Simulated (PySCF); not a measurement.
**A ladder of Hamiltonians for Sg⁹⁶⁺ (seaborgium, charge +96)**

Occupied: 1s1/2, 2s1/2, 2p1/2, 2p3/2. Hartree-Fock calculated with PySCF 2.14 in an even-tempered Gaussian basis (15 s from 35 bohr⁻², ratio 2.7; 14 p from 41 bohr⁻², ratio 2.7), Gaussian nucleus throughout. NR is non-relativistic, sf-X2C the spin-free one-electron X2C Hamiltonian, X2C adds the bare one-electron spin-orbit term, X2C-SNSO screens it by Boettger's factors, DC is four-component Dirac-Coulomb, and the Gaunt and Breit terms are added at first order (total energies over the DC spinors, levels after relaxing the spinors in that mean field). QED terms are absent. Levels marked empty are virtual spinors of this ion.

| Hamiltonian | E (hartree) |
| --- | --- |
| NR | -21554.8924 |
| sf-X2C | -25386.9656 |
| X2C | -25579.4586 |
| X2C-SNSO | -25570.6449 |
| DC | -25596.4393 |
| DC+Gaunt | -25547.2377 |
| DC+Breit | -25551.1362 |

| level (eV) | NR | sf-X2C | X2C | X2C-SNSO | DC | DC+Gaunt | DC+Breit |
| --- | --- | --- | --- | --- | --- | --- | --- |
| 1s1/2 | -146017.0 | -177204.6 | -177043.8 | -177051.3 | -177394.4 | -176579.1 | -176628.1 |
| 2s1/2 | -34175.4 | -43616.0 | -43574.6 | -43576.4 | -43641.9 | -43538.0 | -43546.9 |
| 2p1/2 | -33617.9 | -36455.9 | -42898.0 | -42715.3 | -42795.4 | -42616.5 | -42630.0 |
| 2p3/2 | -33617.9 | -36455.9 | -34506.7 | -34539.7 | -34573.3 | -34478.0 | -34492.4 |
| 3s1/2 (empty) | -14525.3 | -17564.1 | -17556.3 | -17556.7 | -17572.6 | -17544.1 | -17547.9 |
| 3p1/2 (empty) | -14350.4 | -15538.7 | -17311.8 | -17263.3 | -17285.0 | -17238.8 | -17243.9 |
| 3p3/2 (empty) | -14350.4 | -15538.7 | -14976.9 | -14986.5 | -14994.0 | -14968.5 | -14973.7 |

Question: How large are the two-electron picture-change error of X2C and the Breit correction in the total energy?

Answer: X2C-1e lies 16.9807 hartree above Dirac-Coulomb; Gaunt adds 49.2016 and the full Breit term 45.3031 hartree.

```tsv
interval (eV)	X2C	X2C-SNSO	DC	DC+Gaunt	DC+Breit
2p3/2 − 2p1/2	8391	8176	8222	8138	8138
3p3/2 − 3p1/2	2335	2277	2291	2270	2270
```

Weight of the small component: 1s1/2 0.179, 2s1/2 0.0444, 2p1/2 0.0446, 2p3/2 0.0356, 3s1/2 0.0176, 3p1/2 0.0175, 3p3/2 0.0151.

Koopmans' value for the highest occupied level at DC+Breit: 34492.4 eV, against an ionisation energy of 34500 ± 400 eV (theoretical estimate listed by NIST; NIST Atomic Spectra Database, ionization energies); the former lacks relaxation, correlation, QED and recoil.

The whole ladder took 57 s of wall time on 1 thread of Intel(R) Xeon(R) 6975P-C (shared host), launched as `OMP_NUM_THREADS=1 python relrun2.py TASK.json OUT` (a driver that calls PySCF for each Hamiltonian).
